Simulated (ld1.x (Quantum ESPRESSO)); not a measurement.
fluorine (F) TM semilocal: all-electron and pseudo phase curves

| Property | Result |
| --- | --- |
| Element | fluorine |
| Generator | ld1.x (Quantum ESPRESSO) 7.5 |
| Type | norm-conserving Troullier–Martins (semilocal form) |
| Functional | PBE |
| Relativity | non-relativistic |
| Frozen core | none |
| Valence charge | 9 |
| Reference configuration | 1s2 2s2 2p4 (charge +1) |
| Partial waves | 2p (bound): rc 1.60 bohr; 3d channel at 0.25 Ry: rc 1.30 bohr; 1s (bound): rc 0.30 bohr |
| Local potential | the s channel |
| Core correction | none |

Occupied shells without a wave of their own: 2s. They enter only through the test configuration that unscreens the potential.

The phase is arctan(r·u′/u) with u = r·R(r), unwrapped; energies in Ry, scanned from -52 to 5 Ry. A pole is an energy at which the radial function vanishes at the test radius. The pseudo phase is shifted by a multiple of π to meet the all-electron one at the reference energy, and phase errors are pseudo minus all-electron; the curves can meet again beyond the range given. Levels narrower than the energy grid can be missing from the lists of poles.

```json
{"channel": "s", "radius (bohr)": "1.75", "reference energy (Ry)": "-50.23", "poles, all-electron": "-2.91", "poles, pseudo": "-2.75", "unbroken range about the reference energy with phases within 0.05 rad": "below -4.4", "phase error 1 Ry above the reference energy (rad)": "+0.000"}
{"channel": "p", "radius (bohr)": "1.75", "reference energy (Ry)": "-2.08", "poles, all-electron": "-1.49", "poles, pseudo": "-1.46", "unbroken range about the reference energy with phases within 0.05 rad": "below 0.4", "phase error 1 Ry above the reference energy (rad)": "+0.014"}
{"channel": "d", "radius (bohr)": "1.75", "reference energy (Ry)": "0.25", "poles, all-electron": "none", "poles, pseudo": "none", "unbroken range about the reference energy with phases within 0.05 rad": "the whole range", "phase error 1 Ry above the reference energy (rad)": "+0.000"}
```

A Bessel basis up to 400 Ry misses an occupied level by 2.85 Ry, so cutoffs and ghosts were not judged. The potential misses its own reference levels by up to 1.5 eV, so it is not fit for use.

Phases in the p channel:

| E (Ry) | all-electron | pseudo |
| --- | --- | --- |
| -52.00 | 1.491 | 1.491 |
| -49.20 | 1.488 | 1.488 |
| -46.40 | 1.486 | 1.486 |
| -43.60 | 1.483 | 1.483 |
| -40.80 | 1.480 | 1.480 |
| -38.00 | 1.477 | 1.477 |
| -35.20 | 1.473 | 1.473 |
| -32.40 | 1.469 | 1.469 |
| -29.60 | 1.464 | 1.464 |
| -26.80 | 1.458 | 1.458 |
| -24.00 | 1.451 | 1.451 |
| -21.20 | 1.443 | 1.443 |
| -18.40 | 1.433 | 1.433 |
| -15.60 | 1.420 | 1.421 |
| -12.80 | 1.403 | 1.403 |
| -10.00 | 1.377 | 1.379 |
| -7.20 | 1.333 | 1.336 |
| -4.40 | 1.220 | 1.227 |
| -1.60 | -1.524 | -1.517 |
| 1.20 | -2.061 | -1.965 |
| 4.00 | -4.071 | -3.311 |

Run time: the run behind this took 1.6 s (wall time) on one thread (processor not recorded).
